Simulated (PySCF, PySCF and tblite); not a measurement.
A run on one conformer of C₅H₈O₃, numbered as in [CH3:1][CH2:2][C@@H:3]1[CH2:4][O:5][C:6](=[O:7])[O:8]1, from an ensemble study. The sound level was PBE0/pcSseg-1 on GFN2-xTB geometries.

Input:

```
{"job": {"xc": "PBE0", "basis": "pcSseg-1", "scf": {"conv": 0.001, "max_cycle": 81}, "kind": "nmr", "pop": false}, "charge": 0, "multiplicity": 1}
C      2.138272     0.012874    -0.134666
C      0.862703    -0.807973     0.000610
C     -0.352546    -0.051950    -0.535740
C     -0.828500     1.099086     0.377764
O     -2.132600     0.718180     0.767563
C     -2.474327    -0.448949     0.193781
O     -3.513807    -0.995002     0.354485
O     -1.485370    -0.909255    -0.586159
H      2.982920    -0.547751     0.255308
H      2.332860     0.244686    -1.178912
H      2.063616     0.947668     0.415803
H      0.687799    -1.071539     1.045796
H      0.955272    -1.735305    -0.566476
H     -0.152867     0.294134    -1.556834
H     -0.879845     2.061185    -0.138769
H     -0.211179     1.198856     1.275034
```

Command: OMP_NUM_THREADS=1 python ens_run.py task.json out

Output:

```
final grid: 132640 points
cycle   1  E = -420.3303986122  dE =  1.492e+00  |g| = 1.030e+00  |ddm| = 3.494e+00
cycle   2  E = -419.9597490044  dE =  3.706e-01  |g| = 1.767e+00  |ddm| = 1.600e+00
cycle   3  E = -420.5087748717  dE = -5.490e-01  |g| = 2.931e-01  |ddm| = 1.133e+00
cycle   4  E = -420.5238323586  dE = -1.506e-02  |g| = 8.049e-02  |ddm| = 2.184e-01
cycle   5  E = -420.5248282929  dE = -9.959e-04  |g| = 1.712e-02  |ddm| = 4.325e-02
converged SCF energy = -420.5248282929

GIAO shielding tensors (ppm)
atom      isotropic    diamagn.    paramagn.     s11        s22        s33       span
  0 C      175.806     248.401     -72.596    167.300    173.515    186.602     19.301
  1 C      151.305     248.624     -97.318    140.011    145.970    167.935     27.924
  2 C      107.116     249.197    -142.081     76.010     93.422    151.915     75.905
  3 C      115.208     249.647    -134.440     90.827    100.991    153.805     62.978
  4 O      187.681     395.730    -208.049     48.694    196.255    318.093    269.398
  5 C       27.727     247.607    -219.879    -61.312     25.265    119.229    180.541
  6 O       36.222     394.490    -358.267   -125.327    -78.914    312.907    438.234
  7 O      163.183     399.438    -236.255     43.878    180.012    265.658    221.780
  8 H       30.316      28.146       2.169     25.637     27.470     37.840     12.203
  9 H       30.913      29.799       1.114     26.589     28.660     37.488     10.899
 10 H       31.165      30.685       0.480     26.375     30.524     36.596     10.221
 11 H       30.357      32.028      -1.671     26.230     30.178     34.664      8.435
 12 H       29.493      30.928      -1.436     24.616     29.149     34.713     10.097
 13 H       27.506      32.139      -4.632     24.140     27.281     31.098      6.958
 14 H       27.256      29.990      -2.735     23.289     26.535     31.943      8.654
 15 H       27.802      31.314      -3.512     23.725     28.016     31.666      7.941
```

Question: What is wrong with this calculation, and what did it do to the result?

Answer: The setting at fault: SCF threshold far too loose. Its loose threshold was met, which isn't self-consistency. Shieldings averaged over the conformers (ppm), as run and sound:
| atoms | as run | sound |
| --- | --- | --- |
| C1 | 177.3 | 177.3 |
| C2 | 153.3 | 153.2 |
| C3 | 108.9 | 109.0 |
| C4 | 116.5 | 116.6 |
| O5 | 186.0 | 186.8 |
| C6 | 27.5 | 27.6 |
| O7 | 37.2 | 38.1 |
| O8 | 171.0 | 171.6 |
| H1 | 30.6 | 30.6 |
| H2a | 30.1 | 30.1 |
| H2b | 30.2 | 30.2 |
| H3 | 27.2 | 27.2 |
| H4a | 27.2 | 27.2 |
| H4b | 27.7 | 27.6 |

Time and hardware: 3 timed runs behind this (inputs of 16 atoms) took 16 s to 2.5 min of wall time each, on one thread of Arm Neoverse V2. For example: PBE0/pcSseg-1 NMR shielding in PySCF, 16 s. The hosts were shared, so the times are rough.
